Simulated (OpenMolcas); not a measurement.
# Cm4+: moving or changing the point charges

Cm4+ among 6 point charges of -1 e arranged as a trigonal antiprism (D3d), 2.33 Å from the ion, with a polar angle of 49.8° against the regular 54.74°.
```
   0.0000    1.7799    1.5036  -1.00
  -1.5414   -0.8899    1.5036  -1.00
   1.5414   -0.8899    1.5036  -1.00
   0.0000   -1.7799   -1.5036  -1.00
   1.5414    0.8899   -1.5036  -1.00
  -1.5414    0.8899   -1.5036  -1.00
```

```json
{
 "Program": "OpenMolcas",
 "Method": "CASSCF",
 "Basis": "ANO-RCC-VDZP [8s7p5d3f1g]",
 "Scalar Hamiltonian": "DKH2, point nucleus",
 "Active space": "6 electrons in 7 orbitals (5f)",
 "State averaging": "2S+1 = 7 even, 7 roots; 2S+1 = 5 even, 105 roots kept (CI in the orbitals of an earlier block, 89 in the spin-orbit step); 2S+1 = 3 even, 136 roots kept (CI in the orbitals of an earlier block, 73 in the spin-orbit step); 2S+1 = 1 even, 13 roots kept (CI in the orbitals of an earlier block, 0 in the spin-orbit step)",
 "Spin-orbit coupling": "state interaction with AMFI integrals over the reference wave functions"
}
```

Runs around this geometry, states (labels of D3, the rotations of D3d). Energies in cm-1 above the lowest state or level, χT in cm3 K/mol.

| R (Å) | q (e) | Ground state | First state of that spin | First gap with spin-orbit (degeneracies) | χT at 300 K |
| --- | --- | --- | --- | --- | --- |
| 2.33 | -0.5 | 7E | 7A2 35.9 | 2702 (1, 2) | 0.169 |
| 2.33 | -1 | 7E | 7A2 72.1 | 2552 (1, 2) | 0.175 |
| 2.47 | -1 | 7E | 7A2 33.8 | 2575 (1, 2) | 0.173 |
| 2.76 | -1 | 7A2 | 7E 3.5 | 2605 (1, 2) | 0.172 |

The ground state changes within this set.

High states are left out of the spin-orbit mixing, so the order of close 5f levels may be wrong. This is an electrostatic model: the charges have no orbitals. A group larger than the point group allows holds several states that coincide in this model. No measured value stands beside these numbers.

Time and hardware: 4 timed runs behind this took 69 s to 2.8 min of wall time each, on one thread of various Arm Neoverse and Intel Xeon processors (where recorded). Launch command: `OMP_NUM_THREADS=1 MOLCAS_MEM=2252 MOLCAS_PROJECT=a pymolcas a.inp > a.log`. Some hosts were shared with other jobs.
